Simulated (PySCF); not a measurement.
**Working out the ionisation energy of Pt⁺**

Pt⁺ [Xe] 4f14 5d9 (2D) → Pt²⁺ [Xe] 4f14 5d8 (3F). Calculation: PySCF 2.14, in ANO-RCC-VTZP; scalar relativity by spin-free X2C-1e. Frozen: [Xe] 4f14. Energies in hartree (1 hartree = 27.21139 eV):

| part | Pt⁺ (lower) | Pt²⁺ (upper) |
| --- | --- | --- |
| UHF | -18409.204687 | -18408.583036 |
| CCSD correlation | -0.245357 | -0.188150 |
| (T) | -0.010016 | -0.005435 |

Task: What does Hartree-Fock give?

Result: (-18408.583036) − (-18409.204687) = 0.621651 hartree = 16.916 eV.

Task: What do CCSD and CCSD(T) give?

Result: The CCSD correlation energies differ by 0.057207 hartree = 1.557 eV and the triples by 0.004581 hartree = 0.125 eV, so CCSD gives 18.473 eV and CCSD(T) 18.598 eV.

A first-order spin-orbit estimate adds -0.347 eV to CCSD(T) (valence), giving 18.251 eV against 18.56 ± 0.12 eV (measured; NIST Atomic Spectra Database, ionization energies).

What remains against the reference includes basis incompleteness, the frozen core and higher excitations.
